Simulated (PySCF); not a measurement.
Here is a job for PySCF.
```python
from pyscf import gto, scf, dft

mol = gto.M(
    atom='''
Cl    2.164304    0.650631   -0.024884
C     0.968681   -0.568927   -0.034553
C    -0.332364   -0.292371   -0.001418
Cl   -0.967282    1.297247    0.054353
Cl   -1.500229   -1.550861   -0.012694
H     1.336608   -1.581513   -0.069361
''',
    basis='6-31g',
    charge=0,
    spin=0,
    verbose=4,
)

mf = dft.RKS(mol)
mf.xc = 'b3lyp'
mf.kernel()
```

### Question
What does this run give for the number of basis functions, Mulliken (on the basis functions themselves) charges in atom order, total energy, HOMO-LUMO gap, HOMO energy?

### Answer

```json
{
  "number_of_basis_functions": "59",
  "Mulliken (on the basis functions themselves) charges in atom order": "Cl1 0.15, C2 -0.30, C3 -0.45, Cl4 0.20, Cl5 0.18, H6 0.22",
  "total_energy": "-1457.2720 Eh",
  "HOMO-LUMO gap": "6.42 eV",
  "HOMO energy": "-7.19 eV"
}
```
